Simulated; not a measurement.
The numbers below are computed, except where a source is named.
Pr+, configuration [Kr] 4d10 4f3 5s1.5 5p6 6s1.5 (fractional occupations, a model configuration). Code: a radial shooting solver on a logarithmic mesh with Libxc functionals. Model: scalar-relativistic Kohn-Sham, TASK exchange with Perdew-Wang LDA correlation, spin-polarised, spherical densities, finite nucleus; open shells are filled with parallel spins first (spin-orbit coupling, left out, can overturn this in heavy ions); meta-GGA in the generalised Kohn-Sham scheme; Fermi nuclear charge, rms radius 4.8919 fm.

Local quantities along the radius. ELF = 1/(1 + alpha^2) is the electron localisation function; alpha = (tau - tau_W)/tau_unif compares the Pauli kinetic energy density with that of the uniform gas (summed over spins). tau is taken from the large components.

| r (bohr) | ELF | alpha |
|---|---|---|
| 0.002146 | 0.999 | 0.02669 |
| 0.002908 | 0.999 | 0.02995 |
| 0.003973 | 0.999 | 0.03574 |
| 0.005384 | 0.998 | 0.04564 |
| 0.007356 | 0.996 | 0.06452 |
| 0.009969 | 0.990 | 0.1018 |
| 0.01362 | 0.966 | 0.1884 |
| 0.01846 | 0.863 | 0.3980 |
| 0.02522 | 0.554 | 0.8974 |
| 0.03417 | 0.328 | 1.432 |
| 0.04669 | 0.453 | 1.098 |
| 0.06378 | 0.710 | 0.6387 |
| 0.08644 | 0.705 | 0.6473 |
| 0.1181 | 0.396 | 1.236 |
| 0.16 | 0.423 | 1.168 |
| 0.2187 | 0.732 | 0.6045 |
| 0.2963 | 0.617 | 0.7877 |
| 0.4048 | 0.204 | 1.978 |
| 0.5487 | 0.665 | 0.7101 |
| 0.7496 | 0.683 | 0.6813 |
| 1.016 | 0.319 | 1.462 |
| 1.388 | 0.470 | 1.063 |
| 1.881 | 0.643 | 0.7453 |
| 2.57 | 0.235 | 1.802 |
| 3.51 | 0.143 | 2.446 |
| 4.758 | 0.858 | 0.4073 |
| 6.5 | 0.984 | 0.1267 |
| 8.809 | 0.980 | 0.1432 |
| 12.03 | 0.816 | 0.4741 |

On this mesh the ELF has minima near r = 0.034, 0.14, 0.40, 1.2, 3.0 bohr, which separate the shells, and maxima near 0.074 (0.75), 0.25 (0.75), 0.64 (0.75), 1.9 (0.64), 7.6 (0.99).

Self-consistent cycle (total energy in hartree, residual of the potential): 1: -9233.932657, 5e+00; 2: -9234.636631, 3e+00; 3: -9235.263821, 5e-01; 4: -9235.350524, 3e-02; 5: -9235.352215, 1e-02; 6: -9235.352415, 4e-03; 7: -9235.352506, 4e-03; 8: -9235.352531, 3e-03; 9: -9235.352540, 3e-03; 10: -9235.352583, 1e-03; 11: -9235.352600, 6e-04; 12: -9235.352597, 1e-03; 13: -9235.352594, 5e-04; 14: -9235.352587, 3e-04; 15: -9235.352588, 9e-05; 16: -9235.352589, 1e-04; 17: -9235.352589, 1e-04; 18: -9235.352590, 4e-05; 19: -9235.352591, 2e-05; 20: -9235.352591, 2e-05; 21: -9235.352591, 7e-06; 22: -9235.352591, 1e-05; 23: -9235.352591, 2e-06.

Cost: the run behind this took 0.55 s (wall time) on one thread (processor not recorded).
